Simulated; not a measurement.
Neutral nobelium, 102 electrons, occupied as [Xe] 4f14 5d10 5f14 6p6 7s2 6f2 (not the ground configuration). Calculated with a radial shooting solver on a logarithmic mesh with Libxc functionals: Dirac Kohn-Sham, PBEsol, spin-unpolarised, spherical densities, point nucleus; open shells fill j = l - 1/2 first.

Normalised radial functions P(r) = r R(r) (large component), r in bohr:

```
   r/bohr * 5d5/2, o 6p3/2, + 5f5/2 (the largest magnitude, 1.21, reaches the edge; | marks zero, & curves that meet)
0.0004924                             &
0.0008349                             &
 0.001416                             &
 0.002419                             &
 0.004102                             &
 0.006956                             &o
  0.01179                             +*o
  0.02016                             + * o
  0.03418                             +   o*
  0.05795                            o| +        *
  0.09825                       o     |     +    *
   0.1679                     *       | o          +
   0.2847              *              |     o +
   0.4828               +  o          |                   *
   0.8186     +                       |   o                      *
    1.399               +             |     *              o
    2.372                         +   *         o
    4.022                             &o
    6.819                             &
    11.66                             &
    19.76                             &
    33.51                             &
```

5d5/2: eigenvalue -160.68 eV, 2 radial nodes at r = 0.138, 0.368 bohr, <r> = 0.728 bohr, 90 % of the charge inside 1.06 bohr. 6p3/2: eigenvalue -39.939 eV, 4 radial nodes at r = 0.0547, 0.153, 0.344, 0.762 bohr, <r> = 1.56 bohr, 90 % of the charge inside 2.25 bohr. 5f5/2: eigenvalue -27.629 eV, 1 radial node at r = 0.354 bohr, <r> = 0.987 bohr, 90 % of the charge inside 1.55 bohr.

The run behind this took 0.29 s (wall time) on one thread (processor not recorded).
